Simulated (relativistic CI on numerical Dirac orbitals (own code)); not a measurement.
Fm II: sensitivity of the levels to the model

Base calculation: Dirac-Coulomb-Breit CI, orbitals from a KLI potential per configuration, a model potential for QED, valence Slater integrals scaled by 0.85, P86 correlation energy added to each configuration.

CI space (outside the closed core [Rn]): 5f12 7s, 5f13, 5f12 7p, 5f11 7s2, 5f12 6d, 5f12 7d, 5f11 7s 6d, 5f11 6d2, 5f12 8s, 5f11 7s 7p, 5f12 8p, 5f12 9s, 5f12 6f, 5f12 8d, 5f12 9p, 5f11 7p2, 5f12 5g, 5f12 7f, 5f12 10s, 5f12 9d, 5f11 7s 8p, 5f11 7s 8s, 5f11 7s 9s, 5f11 8s2, 5f11 7s 8d, 5f11 7s 10s. Double excitations out of closed p, d and f shells are left out; levels of such configurations are missing from the list, as are those of other unlisted configurations, and high levels can miss mixing partners.

Variants: (1) no correlation estimate; (2) Slater integrals left unscaled; (3) configuration mixing switched off; (4) one mean potential for all configurations. Shifts of the energy above 5f12 7s 4H_13/2, in cm⁻¹, for the lowest level and the first level of each name with at least 55 % of one term (blank where a level changes its place among those of its configuration and J or its character, or is not in the variant):

| Level | Base | Δ(1) | Δ(2) | Δ(3) | Δ(4) |
| --- | --- | --- | --- | --- | --- |
| 5f12 7s 4H_13/2 | 0.0 | 0.0 | 0.0 | 0.0 | 0.0 |
| 5f12 7s 2H_11/2 | 949.5 | -1.4 | +183.3 | -10.8 | +75.3 |
| 5f11 7s2 4I°_15/2 | 3066.0 | -4436.7 | -3124.8 | +3420.7 |  |
| 5f12 7s 4F_9/2 | 3484.7 | -5.3 | +702.1 | +66.4 | -67.0 |
| 5f12 7s 4H_11/2 | 13536.2 | -0.6 | +122.3 | +6.4 | +684.6 |
| 5f12 7s 4H_9/2 | 13655.6 | -1.0 | +130.1 | -1.2 | +689.6 |
| 5f11 7s 6d 6G°_13/2 | 13680.5 | -3215.7 | -3327.6 | -182.2 |  |
| 5f11 7s 6d 6H°_15/2 | 14876.9 | -3214.4 | -3226.9 | -134.4 |  |
| 5f11 7s2 4I°_13/2 | 15755.2 | -4432.5 | -3229.1 | +3422.1 |  |
| 5f11 7s 6d 6L°_21/2 | 17347.3 | -3218.5 | -2940.3 | -247.9 |  |
| 5f11 7s 6d 6K°_19/2 | 19040.6 | -3215.1 | -2679.6 | -206.6 |  |
| 5f12 6d 4F_9/2 | 19722.9 | +1175.0 | -569.1 | -426.6 | -2719.6 |
| 5f13 2F°_7/2 | 19984.6 | +4456.2 | -1178.2 |  | +3239.1 |
| 5f12 6d 4K_17/2 | 22408.5 | +1222.9 | -232.6 | -276.5 | -1847.2 |
| 5f12 6d 2K_15/2 | 22501.9 | +1227.6 | -313.0 | -280.6 | -2027.7 |
| 5f12 6d 4G_11/2 | 22601.3 | +1221.0 | -280.1 | -284.9 | -1976.5 |
| 5f11 7s 6d 4L°_19/2 | 22903.5 | -3138.1 | -2484.3 | +3549.3 |  |
| 5f11 7s 6d 4I°_15/2 | 24742.1 | -3067.9 | -2403.3 | +2555.7 |  |
| 5f12 6d 4H_13/2 | 24806.4 | +1147.3 | +175.3 | -312.2 | -1890.9 |
| 5f12 6d 4I_15/2 | 25488.4 | +1338.1 | +288.5 | -271.5 | -1699.5 |

Correlation outside the listed configurations is missing or only estimated: errors of thousands of cm⁻¹ between configurations and terms are usual at this charge. Rates and lifetimes follow the computed energies and can be off by large factors. The fine structure of a lone outer electron comes out too small, for d and f at times inverted, and misplaced configurations move strength between like terms.

Ionisation energy from the two ground configurations alone: base 12.09 eV; no correlation estimate 11.49 eV; Slater integrals left unscaled 12.1 eV. The NIST ASD value (semi-empirical) is 12.4 eV. The gap of more than 2 % comes from missing correlation, or from a tabulated value that is itself an estimate.

LS names give the leading component of a level, which can be under half, so a name can repeat, a term be missing and a line seem to break the LS rules.

Time and hardware: 5 timed runs behind this took 3.2 to 5.7 s of wall time each (median 5.7 s), on one thread of AMD EPYC 9B45 (Zen 5). The hosts were shared with other jobs.
